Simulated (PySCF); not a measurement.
# Radial density of Es⁵⁵⁺ (einsteinium, charge +55)

UHF, [Kr] 4d8, high-spin 3F determinant. All numbers are calculated (PySCF 2.14, scalar relativity by spin-free X2C-1e, in an even-tempered Gaussian basis (18 s from 8 bohr⁻², ratio 2.5; 14 p from 10 bohr⁻², ratio 2.5; 8 d from 10 bohr⁻², ratio 2.5; 4 f from 48 bohr⁻², ratio 2.7; 3 g from 72 bohr⁻², ratio 2.7)).

| r (bohr) | 4πr²ρ (e/bohr) | 4πr²(ρα − ρβ) |
| --- | --- | --- |
| 0.0120 | 133.0 | 0.0076 |
| 0.0202 | 140.6 | 0.0876 |
| 0.0340 | 197.4 | 0.6807 |
| 0.0573 | 162.0 | 2.8602 |
| 0.0963 | 182.4 | 3.2300 |
| 0.162 | 100.4 | 0.4549 |
| 0.272 | 84.46 | 9.4668 |
| 0.458 | 11.64 | 1.5232 |
| 0.771 | 0.04302 | 0.0071 |

Densities and radii are taken from the X2C orbitals without a picture-change correction, which distorts them close to the nucleus.

Spin-orbit coupling is strong in this species (close to jj coupling), so the high-spin LS determinant is a model state, not a physical level.
